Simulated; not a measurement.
V(NH2)2(NMe2)2 (C4H16N4V) was relaxed with PBE-D4 (def2-SVP) in these states: charge +1 singlet, neutral doublet. The geometries follow in no particular order.

A:

```
atom    x (Å)    y (Å)    z (Å)
  V1  -0.6639   0.0447  -0.2954
  N2  -0.9492   0.8341  -1.9056
  H3  -0.3230   0.7663  -2.7181
  H4  -1.8509   1.2509  -2.1704
  N5  -2.2500  -0.6070   0.3371
  H6  -2.7561  -0.2334   1.1510
  H7  -2.7467  -1.4269  -0.0350
  N8  -0.0534   1.3336   0.7860
  C9   0.2449   2.7401   0.6028
 C10   0.1175   0.7868   2.1288
 H11  -0.3844   3.3641   1.2755
 H12   0.0570   3.0307  -0.4459
 H13   1.3096   2.9458   0.8524
 H14  -0.1436  -0.2950   2.1513
 H15   1.1720   0.8886   2.4678
 H16  -0.5416   1.3097   2.8570
 N17   0.6141  -1.2026  -0.5988
 C18   1.9805  -1.3155  -0.1271
 C19   0.1256  -2.3153  -1.4022
 H20   2.1185  -2.2373   0.4806
 H21   2.2627  -0.4374   0.4815
 H22   2.6799  -1.3781  -0.9905
 H23  -0.8928  -2.1078  -1.7939
 H24   0.7897  -2.4837  -2.2791
 H25   0.0835  -3.2553  -0.8098
```

B:

```xyz
25

V    -0.761   -0.102   -0.031
N    -2.042    0.791    0.983
H    -1.811    1.349    1.816
H    -2.924    1.138    0.586
N    -1.690   -1.278   -1.135
H    -1.262   -1.733   -1.952
H    -2.475   -1.856   -0.807
N     0.409   -0.931    1.159
C    -0.036   -1.450    2.436
C     1.697   -1.446    0.744
H    -0.108   -2.567    2.442
H    -1.035   -1.042    2.687
H     0.671   -1.173    3.258
H     1.972   -1.042   -0.251
H     2.506   -1.164    1.463
H     1.705   -2.562    0.674
N     0.247    1.012   -1.134
C     1.347    1.812   -0.639
C    -0.245    1.443   -2.426
H     2.233    1.760   -1.319
H     1.664    1.458    0.362
H     1.077    2.895   -0.549
H    -1.099    0.810   -2.740
H    -0.591    2.508   -2.418
H     0.549    1.372   -3.210
```

Judge from the bond lengths which geometry belongs to which state (an estimate).

A is the charge +1 singlet (V1–N8 1.790 Å, V1–N17 1.811 Å, V1–N2 1.816 Å); B is the neutral doublet (V1–N8 1.864 Å, V1–N17 1.864 Å, V1–N2 1.861 Å).

Cost: of two timed runs behind this (PBE-D4/def2-SVP relaxation; inputs of 25 atoms), the shorter took 35 s of wall time and the longer 54 s, on 6 threads of Intel Xeon at 2.7 GHz. Launch command: `dft run in.yaml --threads 6 --pin off --events-out ev --progress --plain --max-ram 7833MiB`. The hosts were shared with other jobs. The program was a development build.
